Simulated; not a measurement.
All-electron atom: Cr+ in [Ar] 3d5.

All-electron calculation, Dirac Kohn-Sham, PBE, spin-unpolarised, spherical densities, point nucleus; open shells are shared between the two j in proportion to 2j + 1. Program: a radial shooting solver on a logarithmic mesh with Libxc functionals.

Energy parts (eV):
| part | energy |
|---|---|
| total | -28579.835 |
| kinetic | 28915.524 |
| electron-nucleus | -68094.838 |
| Hartree | 11919.714 |
| exchange-correlation | -1320.235 |

Orbitals (lengths in bohr, moments of r in powers of bohr; r(90%) holds 90 % of the orbital's charge):
[
 {"orbital": "1s1/2", "occ.": "2", "eigenvalue (eV)": "-5886.892", "<r^4>": "0.00007590", "r(90%)": "0.113", "small-component weight": "7.42e-03"},
 {"orbital": "2s1/2", "occ.": "2", "eigenvalue (eV)": "-673.7565", "<r^4>": "0.01806", "r(90%)": "0.455", "small-component weight": "1.33e-03"},
 {"orbital": "2p1/2", "occ.": "2", "eigenvalue (eV)": "-573.1196", "<r^4>": "0.01379", "r(90%)": "0.424", "small-component weight": "1.31e-03"},
 {"orbital": "2p3/2", "occ.": "4", "eigenvalue (eV)": "-564.4691", "<r^4>": "0.01431", "r(90%)": "0.428", "small-component weight": "1.29e-03"},
 {"orbital": "3s1/2", "occ.": "2", "eigenvalue (eV)": "-80.9684", "<r^4>": "1.455", "r(90%)": "1.36", "small-component weight": "2.78e-04"},
 {"orbital": "3p1/2", "occ.": "2", "eigenvalue (eV)": "-53.1414", "<r^4>": "2.135", "r(90%)": "1.49", "small-component weight": "2.41e-04"},
 {"orbital": "3p3/2", "occ.": "4", "eigenvalue (eV)": "-52.1301", "<r^4>": "2.219", "r(90%)": "1.50", "small-component weight": "2.38e-04"},
 {"orbital": "3d3/2", "occ.": "2", "eigenvalue (eV)": "-9.9230", "<r^4>": "21.64", "r(90%)": "2.54", "small-component weight": "1.30e-04"},
 {"orbital": "3d5/2", "occ.": "3", "eigenvalue (eV)": "-9.8429", "<r^4>": "22.14", "r(90%)": "2.55", "small-component weight": "1.29e-04"}
]

The highest occupied level is 3d5/2 at -9.843 eV. For comparison, the ionisation energy in NIST's Atomic Spectra Database is 16.486 eV (measured). In exact Kohn-Sham theory the highest level is minus the ionisation energy, but local and semilocal functionals leave it too shallow, through self-interaction and a potential that decays too fast; potentials with the right tail come closer.

Beside tabulated values, note that spin-unpolarised runs miss the spin-polarisation part of the exchange energy of open shells.

Time and hardware: the calculation behind this took 0.1 s (wall time) on one thread (processor not recorded).
